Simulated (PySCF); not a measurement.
In(F)2(Cl)(SH2) (ClF2H2InS), SMILES S.[In]([F])([F])[Cl] (of its parts, which are bonded in the computed structure), neutral, multiplicity 1. Atoms are numbered in the order given.

```xyz
7

In     0.2756    -0.2085     0.0000
F      1.1142     0.5639     1.6329
F      1.1142     0.5639    -1.6329
Cl    -0.8422    -2.2629     0.0000
S     -1.1729     2.1202     0.0000
H     -0.2390     2.3072    -0.9890
H     -0.2390     2.3072     0.9890
```

Coordinates come from a PBE-D3(BJ)/def2-SVP optimisation. The def2 effective core potentials stand for the cores of In; spin–orbit coupling is left out.

Computed with CAM-B3LYP/def2-TZVP (PySCF).

The molecule is in vacuum.

Problem. Estimate the frontier levels, gap, dipole moment and polarisability. (Estimate from the structure and the level; the computed values follow.)

Solution. 
```yaml
highest_occupied_level: -10.69 eV
lowest_empty_level: -1.68 eV
orbital_gap: 9.01 eV
dipole_moment: 3.17 D
quadrupole, principal values (traceless, Buckingham form, about the centre of nuclear charge): -6.92, -5.46, 12.39 D·Å
mean_static_polarisability: 65.1 bohr³ (9.65 Å³)
polarisability_principal_values: 54.6, 56.8, 84.0 bohr³
```
